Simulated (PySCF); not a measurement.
A geometry optimisation on `CCO[SiH2][SiH3]`.

Method: PBE0-D3(BJ)/def2-SVP geometry optimisation, gas phase (PySCF 2.14.0). Start geometry: GFN2-xTB. A driver script takes a list of jobs; this job's settings line and coordinates (Å) are shown.

Command:
```bash
OMP_NUM_THREADS=1 python probes_run.py task.json out
```

Input:
```
{"job": {"xc": "PBE0", "basis": "def2-SVP", "d3": "d3bj", "grid": 1, "shake": 0.01, "kind": "geom"}, "charge": 0, "multiplicity": 1}
C     -2.332360     0.988390    -0.123790
C     -1.593950    -0.282280     0.112060
O     -0.235410    -0.038220     0.008320
Si     1.043630    -1.082550     0.184970
Si     2.810760     0.278060    -0.172180
H     -3.425840     0.840560    -0.053240
H     -2.050630     1.757240     0.607600
H     -2.109070     1.403510    -1.124050
H     -1.819020    -0.670140     1.130100
H     -1.879540    -1.038720    -0.614060
H      0.832350    -2.207940    -0.747180
H      0.930050    -1.737230     1.514560
H      2.930530     1.391580     0.792190
H      4.016900    -0.518810    -0.035380
H      2.866260     0.899160    -1.487150
```

Output:
```
step   0  E = -735.72901207  max force = 0.027868
step   1  E = -735.73721179  max force = 0.002708
step   2  E = -735.73735720  max force = 0.001681
step   3  E = -735.73742024  max force = 0.001083
step   4  E = -735.73743269  max force = 0.000676
step   5  E = -735.73743499  max force = 0.000186
optimisation converged
```

Energies in Eh; «max force» is the largest Cartesian gradient component in Eh/bohr.

**Question.** Give the first gradient maximum in eV/Å.

**Answer.** With 1 Eh/bohr = 51.422 eV/Å, 1.433 eV/Å.

Summary of the converged run: final energy -735.73743 Eh after 5 steps; dipole 1.12 D.

**Question.** Where do the atoms end?

**Answer.** 0.142 Å rms from the input after alignment:
```
atom  x, y, z in Å
C1    -2.4613    0.9852   -0.1099
C2    -1.6105   -0.2431    0.1063
O3    -0.2498    0.0994   -0.0295
Si4    0.9969   -0.9932    0.1673
Si5    2.9713    0.2164   -0.1607
H6    -3.5299    0.7418   -0.0101
H7    -2.2086    1.7615    0.6274
H8    -2.2890    1.3993   -1.1144
H9    -1.8002   -0.6659    1.1127
H10   -1.8822   -1.0294   -0.6252
H11    0.8760   -2.1198   -0.8170
H12    0.9545   -1.6021    1.5386
H13    3.0669    1.3278    0.8344
H14    4.1506   -0.6886    0.0133
H15    3.0060    0.7929   -1.5394
```

**Question.** How long does this job take on one thread, Arm Neoverse V1 (aarch64), shared host with 32 logical CPUs at a one-minute load of 13? And the peak memory of the process?

**Answer.** About 38 s, with 0.49 GiB resident at the peak, the Python interpreter and its libraries included.
Labels such as C1 count atoms from 1, the log's own numbers from 0.
